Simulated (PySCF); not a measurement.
# From orbital energies to the Hartree-Fock energy

System: HF$_{2}$O, charge +1, singlet, at a GFN2-xTB geometry. Level: PySCF with HF/3-21G. Sums are taken with unrounded values, so a last digit can differ.

Occupied orbital energies (Eh, each doubly occupied): -26.65246, -26.65229, -21.12848, -2.16011, -1.99332, -1.68026, -1.24253, -1.17599, -1.15594, -1.06352, -1.02251, -1.01656, -0.95479. One-electron energy -538.28838 Eh, nuclear repulsion 84.87585 Eh.

Question: Work out the total energy, and say why twice the sum of orbital energies isn't the electronic energy.

Answer: Twice the sum of the occupied levels is -175.79755 Eh. It holds the one-electron energy once and the electron-electron energy twice, since each pair is counted from both sides: 2Σε = E1 + 2 E2. So E2 = (-175.79755 - (-538.28838))/2 = 181.24542 Eh, and E = E1 + E2 + E_nuc = -272.16711 Eh. PySCF's converged energy is -272.16711 Eh.
